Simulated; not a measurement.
Start from `BOC[SiH3]` and change one atom or group to get `BOCO`.

PBE0-D4/def2-TZVP geometries, multiplicity 1. Each molecule was computed in one conformer, which needn't be the lowest.

| property | `BOC[SiH3]` |
| --- | --- |
| HOMO–LUMO gap (ωB97M-V/def2-TZVPP) / eV | 12.19 |
| LUMO energy (PBE0/def2-TZVPP) / eV | -0.48 |
| HOMO–LUMO gap (PBE0/def2-TZVPP) / eV | 8.06 |
| HOMO–LUMO gap (B3LYP/def2-TZVPP) / eV | 7.60 |
| HOMO energy (B3LYP/def2-TZVPP) / eV | -8.32 |
| size of the dipole moment (ωB97M-V/def2-TZVPP) / D | 1.49 |

Task: Give the same properties after the change, and the shifts. (An estimate is asked.)

Result: Computed: 
| property | `BOCO` | shift |
| --- | --- | --- |
| HOMO–LUMO gap (ωB97M-V/def2-TZVPP) / eV | 12.44 | 0.25 |
| LUMO energy (PBE0/def2-TZVPP) / eV | -0.46 | 0.02 |
| HOMO–LUMO gap (PBE0/def2-TZVPP) / eV | 8.20 | 0.14 |
| HOMO–LUMO gap (B3LYP/def2-TZVPP) / eV | 7.74 | 0.14 |
| HOMO energy (B3LYP/def2-TZVPP) / eV | -8.46 | -0.14 |
| size of the dipole moment (ωB97M-V/def2-TZVPP) / D | 1.47 | -0.02 |

The zero-point energy changes by -23.8 kJ/mol with -6 modes. Dipoles are sizes alone; their direction can turn.

B3LYP here is the variant with VWN-RPA as its local correlation; programs differ in this.

Positive LUMOs are unbound, so they and the gaps depend on the basis.

Wall-clock times of runs on species here (9 to 11 atoms): PBE0-D4/def2-TZVPP single point (2 runs), 3.1 to 3.6 s each; B97M-V/def2-TZVPP single point (2 runs), 8.5 to 13 s each; PBE0-D4/def2-TZVP relaxation (2 runs), 21 to 38 s each; PBE0-D4/def2-TZVP vibrational analysis (2 runs), 2 to 2.8 min each. They ran on 2 threads of Arm Neoverse V1 or Intel Xeon Platinum 8375C. The hosts were shared with other jobs. The program was a development build.
